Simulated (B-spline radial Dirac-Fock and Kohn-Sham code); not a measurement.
# X-ray scattering factor of Bh⁹¹⁺

System: the Bh⁹¹⁺ ion, [Ne] 3s2 3p4 (predicted ground configuration).

The computed values come from an atomic code on a B-spline grid: relativistic Hartree-Fock (Dirac-Fock) wave functions, averaged over the configuration. f₀ is the Fourier transform of the spherical electron density, S the Waller-Hartree incoherent function, and s = sin θ/λ.

```csv
s (Å⁻¹),f₀,S
0,16.000,0.000
0.06,15.997,0.003
0.07,15.996,0.005
0.09,15.994,0.008
0.12,15.989,0.014
0.15,15.982,0.022
0.18,15.974,0.031
0.23,15.958,0.051
0.29,15.934,0.081
0.37,15.893,0.131
0.46,15.835,0.201
0.58,15.739,0.317
0.73,15.589,0.495
0.92,15.357,0.769
1.16,14.999,1.182
1.46,14.465,1.776
1.83,13.707,2.583
2.31,12.624,3.663
2.91,11.238,4.945
3.66,9.647,6.326
4.6,8.057,7.693
5.79,6.684,8.991
7.29,5.566,10.235
```

f₀ starts at the number of electrons, 16, and has fallen to half at s ≈ 4.65 Å⁻¹. The sum of ⟨r²⟩ over the electrons is 0.1070 bohr².
